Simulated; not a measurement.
Results at the PBE0-D4/def2-TZVP geometry: size of the dipole moment (PBE/def2-TZVPP) 3.37 D; HOMO energy (PBE/def2-TZVPP) -6.35 eV; HOMO–LUMO gap (PBE0/def2-TZVPP) 6.32 eV.

Each molecule was computed in one conformer, which needn't be the lowest.

(1) Which molecule gave them?
A. `[SiH3][GeH]1[CH2][S]1`
B. `CB[Te][AlH2]`
C. `ClC1C=CC1`
D. `BCC(N)(F)F`

Answers

(1) D. The others give `[SiH3][GeH]1[CH2][S]1`: 2.09, -5.46, 5.81; `ClC1C=CC1`: 2.07, -6.51, 7.43; `CB[Te][AlH2]`: 0.98, -6.15, 5.10.

Wall-clock times of runs on species here: PBE0-D4/def2-TZVP vibrational analysis (2 runs), 2.1 to 2.7 min each. They ran on 4 threads (processor not recorded). Development build of the program.
